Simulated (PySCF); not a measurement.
C6H10N2.
Bonds: C1–C2, C2–C3 (aromatic), C3–N4 (aromatic), N4–N5 (aromatic), N5–C6, N5–C7 (aromatic), C7–C8, C2–C7 (aromatic). Hydrogens: H9, H10, H11 on C1; H12 on C3; H13, H14, H15 on C6; H16, H17, H18 on C8.

Method used: TDDFT PBE0/def2-SVPD, vertical, gas phase, core orbitals frozen in the response in PySCF. Geometry: GFN2-xTB; no solvent, vibrations or thermal averaging.

```tsv
state	E (eV)	E (kJ/mol)	λ (nm)	f	symmetry	main configurations (H = HOMO, L = LUMO)
S1	5.91	570	209.8	0.0001	–	H→L (98%)
S2	6.30	608	196.8	0.121	A′	H→L+1 (77%), H-1→L+1 (13%)
S3	6.37	615	194.5	0.011	A″	H-1→L (96%)
S4	6.63	639	187.1	0.0012	–	H→L+2 (96%)
S5	6.73	650	184.1	0.076	A′	H-1→L+1 (68%), H→L+1 (16%), H→L+4 (14%)
S6	6.79	655	182.6	0.0064	A″	H-2→L+1 (96%)
S7	7.05	681	175.7	0.0007	–	H→L+3 (72%), H-1→L+2 (24%)
S8	7.09	685	174.8	0.0029	A″	H-1→L+2 (73%), H→L+3 (22%)
```

Triplets (Tamm–Dancoff): T1 4.50 eV, H→L+1 (77%), H-1→L+1 (17%); T2 5.09 eV, H-1→L+1 (76%), H→L+1 (19%); T3 5.84 eV, H→L (96%).

The lowest singlet comes at 210 nm (570 kJ/mol) in the ultraviolet; it is dark (f under 0.0005); its leading configuration is HOMO→LUMO (98%). The strongest level in the table is S2 at 6.30 eV (197 nm, f = 0.121). Löwdin shares by element: HOMO carbon 48% or more, nitrogen 29% (atoms not listed hold the other 24%); LUMO carbon 33% or more, hydrogen 16% or more (atoms not listed hold the other 51%). Orbital energies (eV): HOMO-3 -10.15, HOMO-2 -7.86, HOMO-1 -6.87, HOMO -6.44, LUMO 0.53, LUMO+1 0.68, LUMO+2 1.15. The listed states span 1.19 eV, and the widest gap between neighbours is 0.39 eV (S1 to S2). Weighted by f, the mean energy of these states is 6.48 eV. Symmetry labels in Cs follow from the direction of the transition dipole and are given only for states with f of 0.002 or more. Only the lowest 8 singlets were computed, as vertical energies without vibronic structure.

Timing: the TDDFT PBE0/def2-SVPD run behind this (18 atoms in its input) needed 58 s (wall time) on one thread (processor not recorded).
